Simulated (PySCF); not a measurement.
Species: C5H13F3GaN.
Bonds: C1–N2, N2–C3, N2–C4, N2–Ga5, Ga5–C6, C6–C7, C7–F8, C7–F9, C7–F10. Hydrogens: H11, H12, H13 on C1; H14, H15, H16 on C3; H17, H18, H19 on C4; H20, H21 on Ga5; H22, H23 on C6.

Level: PBE0/pcSseg-1 in PySCF, non-relativistic, on one gas-phase PBE0-D3(BJ)/def2-SVP geometry that isn't relaxed in the solvent. The solvent is an IEF-PCM continuum (van der Waals radii × 1.2). Only the electrostatic response of the medium enters. Spin–orbit coupling is left out although an atom past zinc is present.

Gas phase at PBE0/pcSseg-1: HOMO -7.75 eV, LUMO 0.48 eV, dipole 7.23 D.

Q: What does the continuum do to the energy, the frontier levels and the dipole at PBE0/pcSseg-1 in chloroform and water?

A: 
| solvent | ε | E(solvent) − E(gas) (kcal/mol) | polarisation term (kcal/mol) | distortion of the solute (kcal/mol) | HOMO (eV) | LUMO (eV) | dipole (D) |
| --- | --- | --- | --- | --- | --- | --- | --- |
| chloroform | 4.711 | -6.52 | -7.38 | 0.86 | -7.86 | 0.75 | 8.36 |
| water | 78.36 | -9.10 | -10.89 | 1.79 | -7.90 | 0.74 | 8.83 |

The polarisation term is half the interaction of the solute with the surface charges that it induces; the rest is the cost of distorting the solute's density. The sum is the electrostatic part of solvation alone. From chloroform to water the lowering changes by a factor 1.40, Onsager's factor (ε − 1)/(2ε + 1) by 1.38 and ε itself by 16.6.

Q: Which radius a makes the point-dipole formula ΔE = −[(ε − 1)/(2ε + 1)]·μ²/a³ give the value in water, with the gas-phase dipole?

A: μ = 2.845 au and |ΔE| = 0.01450 Eh give a = 3.44 Å; the farthest nucleus lies 4.33 Å from the centroid of the nuclei, so such a sphere wouldn't even hold the nuclei. The formula assumes a rigid point dipole at the centre of a sphere.

Q: Which Hirshfeld charges (PBE0/pcSseg-1) respond most in chloroform (means over atoms taken as equivalent)?

A: 
```json
{"atoms": "H20/H21", "environment": "hydrogen on gallium", "gas (e)": "-0.160", "solvent (e)": "-0.172", "change": "-0.012"}
{"atoms": "H22/H23", "environment": "methylene hydrogen", "gas (e)": "+0.028", "solvent (e)": "+0.036", "change": "+0.008"}
{"atoms": "F8/F9/F10", "environment": "fluorine of a CF3 group", "gas (e)": "-0.106", "solvent (e)": "-0.112", "change": "-0.006"}
{"atoms": "H11 (×9)", "environment": "methyl hydrogen", "gas (e)": "+0.052", "solvent (e)": "+0.055", "change": "+0.003"}
{"atoms": "Ga5", "environment": "gallium bonded to C, N and 2 H", "gas (e)": "+0.277", "solvent (e)": "+0.274", "change": "-0.003"}
{"atoms": "C7", "environment": "CF3 carbon", "gas (e)": "+0.245", "solvent (e)": "+0.242", "change": "-0.003"}
{"atoms": "C1/C3/C4", "environment": "N-methyl carbon", "gas (e)": "-0.054", "solvent (e)": "-0.052", "change": "+0.002"}
{"atoms": "C6", "environment": "chain CH2 carbon", "gas (e)": "-0.234", "solvent (e)": "-0.233", "change": "+0.001"}
{"atoms": "N2", "environment": "nitrogen bonded to 3 C and Ga", "gas (e)": "-0.018", "solvent (e)": "-0.016", "change": "+0.002"}
```

Q: Which Mayer bond orders change most in chloroform?

A: 
```tsv
bond	length (Å)	gas	solvent	change
N2–Ga5	2.154	0.267	0.307	+0.040
Ga5–H20	1.579	0.959	0.944	-0.015
Ga5–H21	1.583	0.962	0.947	-0.015
C1–N2	1.464	0.917	0.910	-0.007
C7–F8	1.346	0.997	0.990	-0.007
N2–C3	1.465	0.913	0.907	-0.006
N2–C4	1.463	0.915	0.909	-0.006
C7–F9	1.343	0.980	0.974	-0.006
```

On one thread of an Intel Xeon at 2.50 GHz, no GPU (shared host), this took 3.1 min of wall time and 1.4 GiB of memory at its peak. This is the whole shielding run at PBE0/pcSseg-1 in water, SCF included.

Conformer computed: `[CH3:1][N+:2]([CH3:3])([CH3:4])[GaH2-:5][CH2:6][C:7]([F:8])([F:9])[F:10]`: C1–N2–Ga5–C6 -56°, N2–Ga5–C6–C7 -153°, Ga5–C6–C7–F8 -174°.
